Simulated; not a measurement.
Species: Mt. Configuration: [Rn] 5f14 6d7 7s1 7p1 (a chosen configuration; the ground configuration is not known). All-electron calculation, scalar-relativistic Kohn-Sham, exchange-only B88, spin-unpolarised, spherical densities, finite nucleus; Fermi nuclear charge, rms radius 6.02 fm (estimated from 0.836 A^(1/3) + 0.57 fm). Program: a radial shooting solver on a logarithmic mesh with Libxc functionals.

Normalised radial functions P(r) = r R(r), r in bohr:

```
   r/bohr * 5d, o 6p, + 7p (the largest magnitude, 1.37, reaches the edge; | marks zero, & curves that meet)
0.0004619                             &
0.0006463                             &
0.0008972                             &
 0.001256                             &
 0.001743                             &
 0.002439                             &
 0.003386                             &o
 0.004738                             &o
 0.006577                             & o
 0.009203                             *+o
  0.01288                             |& o
  0.01788                             |+* o
  0.02502                             |+  &
  0.03473                             |+ o   *
   0.0486                             &         *
  0.06746                         o  +|            *
   0.0944                       o    +|        *
    0.131                           * &
   0.1834              *              | +    o
   0.2566               *             |+   o
   0.3562                      o    + |     *
   0.4985                  o        + |                          *
    0.692                             |+  o                      *
   0.9683                             |   +        *     o
    1.344                             | +*               o
    1.881                         +   *         o
    2.611                     +       *  o
    3.654                   +         &
    5.113                     +       &
    7.098                        +    &
    9.932                           + &
    13.79                            +&
```

5d: eigenvalue -232.44 eV, 2 radial nodes at r = 0.124, 0.327 bohr, <r> = 0.625 bohr, 90 % of the charge inside 0.902 bohr. 6p: eigenvalue -52.003 eV, 4 radial nodes at r = 0.0471, 0.133, 0.299, 0.647 bohr, <r> = 1.26 bohr, 90 % of the charge inside 1.80 bohr. 7p: eigenvalue -1.590 eV, 5 radial nodes at r = 0.0471, 0.133, 0.298, 0.633, 1.53 bohr, <r> = 4.71 bohr, 90 % of the charge inside 7.40 bohr.

The calculation behind this needed 0.2 s of wall time on one thread (processor not recorded).
